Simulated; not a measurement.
C8H24N4Ti, SMILES C[N](C)[Ti]([N](C)C)([N](C)C)[N](C)C, multiplicity 1. Heavy atoms are numbered as in [Ti:1]([N:2]([CH3:3])[CH3:4])([N:5]([CH3:6])[CH3:7])([N:8]([CH3:9])[CH3:10])[N:11]([CH3:12])[CH3:13].

All values below come from an electronic-structure code with CAM-B3LYP-D3(BJ)/def2-SVP.

Bond lengths of the relaxed neutral molecule (Å): Ti1–N2 1.896, Ti1–N5 1.896, Ti1–N8 1.896, Ti1–N11 1.896, N2–C3 1.443, N2–C4 1.440, N5–C6 1.443, N5–C7 1.440, N8–C9 1.443, N8–C10 1.440, N11–C12 1.440, N11–C13 1.443.

**Question.** How do the bond lengths change in the relaxed lowest triplet? (The exact figures need the calculation; the answer reports its results.)

**Answer.** 
```
bond     neutral (Å)  triplet (Å)
-------  -----------  -----------
Ti1–N2         1.896        1.949
Ti1–N5         1.896        2.029
Ti1–N8         1.896        1.949
Ti1–N11        1.896        2.029
N2–C3          1.443        1.438
N2–C4          1.440        1.438
N5–C6          1.443        1.435
N5–C7          1.440        1.435
N8–C9          1.443        1.438
N8–C10         1.440        1.438
N11–C12        1.440        1.435
N11–C13        1.443        1.435
```
